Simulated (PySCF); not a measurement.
Basis and Hamiltonian dependence of the excitation energy of Po

Po [Xe] 4f14 5d10 6s2 6p4 (3P) → Po [Xe] 4f14 5d10 6s1 6p4 7s1 (5P). All values are computed (PySCF 2.14, energy differences of UHF-based or UKS calculations, no spin-orbit coupling). Values in eV.

| basis | Hamiltonian | functions | UHF | PBE | PBE0 | MP2 (valence) | CCSD(T) (valence) |
| --- | --- | --- | --- | --- | --- | --- | --- |
| aug-cc-pwCVDZ-PP with ECP60MDF | ECP | 48 | 15.578 | 16.532 | 16.539 | 15.347 | n/a |
| def2-TZVPPD with the def2 core potential (60 electrons) | ECP | 59 | 15.562 | 16.524 | 16.531 | 15.459 | 14.258 |
| aug-cc-pVTZ-DK3 | spin-free X2C | 84 | 15.526 | 16.473 | 16.479 | 15.453 | n/a |
| def2-QZVPPD with the def2 core potential (60 electrons) | ECP | 91 | 15.425 | 16.446 | 16.449 | 15.441 | 14.295 |
| aug-cc-pVQZ-PP with ECP60MDF | ECP | 92 | 15.417 | 16.441 | 16.444 | 15.436 | 14.281 |
| ANO-RCC-VTZP | spin-free X2C | 93 | 16.910 | 17.518 | 17.568 | 16.794 | 16.556 |
| aug-cc-pwCVTZ-PP with ECP60MDF | ECP | 96 | 15.494 | 16.490 | 16.495 | 15.489 | 13.684 |
| x2c-TZVPPall with one added diffuse shell each of s, p, d, f type | spin-free X2C | 99 | 15.913 | 16.769 | 16.783 | 15.801 | n/a |
| aug-cc-pVQZ-PP with one added diffuse shell each of s, p, d, f, g type with ECP60MDF | ECP | 117 | 15.376 | 16.421 | 16.424 | 15.375 | n/a |
| aug-cc-pVQZ-DK3 | spin-free X2C | 118 | 15.404 | n/a | n/a | n/a | n/a |
| aug-cc-pwCVTZ-DK3 | spin-free X2C | 125 | 15.511 | 16.480 | 16.482 | 15.499 | n/a |
| aug-cc-pwCVTZ-DK3 with one added diffuse shell each of s, d, f type | spin-free X2C | 138 | 15.361 | 16.393 | 16.392 | 15.405 | n/a |

Task: Estimate the row for aug-cc-pVTZ-PP with ECP60MDF (ECP, 55 functions).

Result: From the rows with the same Hamiltonian and similar size; the calculation gives UHF 15.50; PBE 16.49; PBE0 16.49; MP2 (valence) 15.44; CCSD(T) (valence) 14.25 (eV).

Frozen in the all-electron rows: valence: [Xe] 4f14 5d10; with a core potential, the same shells as far as they lie outside it.

At UHF, ANO-RCC-VTZP, x2c-TZVPPall with one added diffuse shell each of s, p, d, f type lie more than 0.3 eV from the median of the rows with comparable relativity. Of these, ANO-RCC-VTZP has no diffuse functions of the l that the added or promoted electron needs.

Spin-orbit coupling is strong in these open shells (close to jj coupling), so the scalar numbers refer to model states. The upper state lies above the first ionisation limit, where it may autoionise and the basis confines it. A Rydberg-like electron needs more diffuse functions than a valence basis has.
